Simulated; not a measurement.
Reactions of `CB(C)N=C=O`.

Program: an electronic-structure code. Geometries: PBE0-D4/def2-TZVP. ΔE: electronic, gas phase. CCSD(T)/CBS adds triple-zeta CCSD(T) − MP2 to the extrapolated MP2 energy (def2 sets, frozen cores). This one scheme is used for every species, atoms too. For atomizations the MP2-based limit and the directly extrapolated one differ by several kJ/mol either way, and by 10 to 25 for some Ge, Se and Sn compounds, so smaller differences from it don't rank the levels. Open shells (•) are unrestricted, without spin–orbit coupling. Spin–orbit coupling would lower the free atoms: a little for B, C, O. Elements past krypton have def2 core potentials. Bonds to Se, Sn are less sure, by a few kJ/mol each and by 10 to 20 or more in all where they break to atoms, as the def2 sets lack core-valence functions. Scalar relativity is left out up to krypton. One conformer a species, not always the lowest.

(1) Order these by ΔE at CCSD(T)/CBS, lowest first. (An estimate is asked.)
A. `CB(C)N=C=O` + `C#C` → `C#CB(C)C` + `N=C=O`
B. `CB(C)N=C=O` + H₂Se → `CB(C)[SeH]` + `N=C=O`
C. `CB(C)N=C=O` + `O=CCO` → `CB(C)C=O` + `O=C=NCO`
D. `CB(C)N=C=O` + `B[SiH2]Cl` → `CB(C)[SiH2]Cl` + `BN=C=O`
E. `CB(C)N=C=O` + `F[SiH2][SnH3]` → `CB(C)[SiH2]F` + `O=C=[N][SnH3]`
F. `CB(C)N=C=O` → B• + 3 C• + 6 H• + N• + O•
G. `CB(C)N=C=O` + `O[SiH3]` → `CB(C)O[SiH3]` + `N=C=O`
H. `CB(C)N=C=O` → `NB(O)C1C=C1`

Largest T1 diagnostic: 0.018, for `N=C=O`.

## Answers

(1) G (-5.7 kcal/mol), D (-0.5 kcal/mol), B (+6.3 kcal/mol), A (+14.1 kcal/mol), E (+25.0 kcal/mol), H (+28.4 kcal/mol), C (+39.9 kcal/mol), F (+1240.0 kcal/mol).

Wall times of runs on species here (3 to 14 atoms): PBE0-D4/def2-TZVP relaxation (18 runs), 2.4 s to 5 min each; PBE0-D4/def2-TZVP vibrational analysis (17 runs), 4.5 s to 5.7 min each. They ran on 2 to 4 threads of various AMD EPYC, Arm Neoverse and Intel Xeon processors (where recorded). Some hosts were shared, and the program was a development build.
